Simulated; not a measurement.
Values are calculated unless marked as measured or tabulated.
All-electron atom: Mg4+ in [He] 2s2 2p4.

Level of theory: non-relativistic Kohn-Sham, AM05, spin-polarised, spherical densities, point nucleus; open shells are filled with parallel spins first (a radial shooting solver on a logarithmic mesh with Libxc functionals).

Energy parts (hartree):
part                      energy
total                 -191.43099
kinetic                191.02556
electron-nucleus      -434.66401
Hartree                 65.54091
exchange-correlation   -13.33345

Orbitals (lengths in bohr, moments of r in powers of bohr; <r^-3> diverges for s and p1/2; r(90%) holds 90 % of the orbital's charge):
| orbital | occ. | eigenvalue (hartree) | r(90%) | <r^-3> | <r^2> | <1/r> |
|---|---|---|---|---|---|---|
| 1s up | 1 | -49.67689 | 0.235 | - | 0.02321 | 11.55 |
| 1s down | 1 | -49.56539 | 0.234 | - | 0.02309 | 11.57 |
| 2s up | 1 | -5.96232 | 1.01 | - | 0.4985 | 2.255 |
| 2s down | 1 | -5.74517 | 1.03 | - | 0.5121 | 2.220 |
| 2p up | 3 | -4.82818 | 0.997 | 31.50 | 0.4493 | 2.165 |
| 2p down | 1 | -4.58202 | 1.02 | 30.41 | 0.4707 | 2.128 |

The highest occupied level is 2p down at -124.68 eV. Spin moment in Bohr magnetons: 2. Virial ratio -V/T = 2.00212. Summed over all electrons, <r^2> = 2.875 bohr^2, which gives a Langevin (diamagnetic) susceptibility term of -2.28 x 10^-6 cm^3/mol. The density falls to 0.001 e/bohr^3 at r = 1.89 bohr.

The run behind this took 0.09 s of wall time on one thread (processor not recorded).
